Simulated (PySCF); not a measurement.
How methods differ on the excitation energy of Rn²⁺

Rn²⁺ [Xe] 4f14 5d10 6s2 6p4 (3P) → Rn²⁺ [Xe] 4f14 5d10 6s2 6p3 7s1 (5S), as a difference of total energies. Computed with PySCF 2.14 in aug-cc-pVQZ-DK3 (10s9p7d4f2g, 118 functions), with scalar relativity by spin-free X2C-1e. Correlated levels: valence: [Xe] 4f14 5d10 frozen. The calculations carry no spin-orbit coupling.

| method | excitation energy (eV) |
| --- | --- |
| UHF | 12.216 |
| MP2 (valence) | 12.493 |
| SCS-MP2 (valence) | 12.757 |
| CCSD (valence) | 12.618 |
| CCSD(T) (valence) | 12.612 |

Q: How much does correlation contribute at CCSD(T) (valence)?

A: 12.612 − (12.216) = 0.396 eV, measured against UHF.

Spin-orbit coupling is strong in these open shells (close to jj coupling). The scalar numbers leave it out and a first-order estimate fails, so it can dominate the gap to the real levels.

The promoted electron is Rydberg-like, and one or two diffuse shells describe it only roughly, which tends to raise the upper state.
